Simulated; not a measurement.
Nd2+, 58 electrons, occupied as [Kr] 4d10 4f4 5s1 5p6 5f1 (not the ground configuration).

All-electron calculation, Dirac Kohn-Sham, BLYP, spin-unpolarised, spherical densities, finite nucleus; open shells are shared between the two j in proportion to 2j + 1; Fermi nuclear charge, rms radius 4.9123 fm. Program: a radial shooting solver on a logarithmic mesh with Libxc functionals.

Energy parts (hartree):
total: -9627.6083
kinetic: 10381.7922
electron-nucleus: -23477.2245
Hartree: 3691.0234
exchange-correlation: -223.1994

Orbitals (lengths in bohr, moments of r in powers of bohr; r(max) is where P^2 peaks):
orbital      occ.  eigenvalue (hartree)   r(max)  small-component weight
1s1/2           2             -1594.375  0.01509                4.95e-02
2s1/2           2             -258.4393  0.08565                1.08e-02
2p1/2           2             -244.5747  0.06507                1.09e-02
2p3/2           4             -225.4541  0.07052                1.02e-02
3s1/2           2             -56.66842   0.2440                3.35e-03
3p1/2           2             -50.74284   0.2308                3.30e-03
3p3/2           4             -46.92618   0.2425                3.10e-03
3d3/2           4             -36.59711   0.1941                2.98e-03
3d5/2           6             -35.77182   0.1974                2.93e-03
4s1/2           2             -11.89070   0.5655                1.04e-03
4p1/2           2              -9.65490   0.5729                9.74e-04
4p3/2           4              -8.82714   0.5980                9.08e-04
4d3/2           4              -5.15137   0.6141                7.55e-04
4d5/2           6              -5.00519   0.6224                7.37e-04
4f5/2     1.71429              -0.84100   0.6585                3.91e-04
4f7/2     2.28571              -0.82520   0.6636                3.85e-04
5s1/2           1              -2.23878    1.311                2.30e-04
5p1/2           2              -1.62372    1.429                1.86e-04
5p3/2           4              -1.50260    1.498                1.70e-04
5d3/2           0              -0.69522    1.954                8.87e-05
5d5/2           0              -0.68318    1.984                8.63e-05
5f5/2    0.428571              -0.22447    5.019                1.83e-05
5f7/2    0.571429              -0.22403    5.036                1.84e-05
6s1/2           0              -0.62160    3.149                4.87e-05
6p1/2           0              -0.47647    3.641                3.70e-05
6p3/2           0              -0.45643    3.799                3.48e-05

The highest occupied level is 5f7/2 at -6.096 eV. The configuration is held as typed, so some empty levels lie below it. Summed over all electrons, <r^2> = 73.40 bohr^2, which gives a Langevin (diamagnetic) susceptibility term of -58.1 x 10^-6 cm^3/mol. The electron density at the nucleus is 4.536e+05 e/bohr^3.

Run time: the run behind this took 0.26 s of wall time on one thread (processor not recorded).
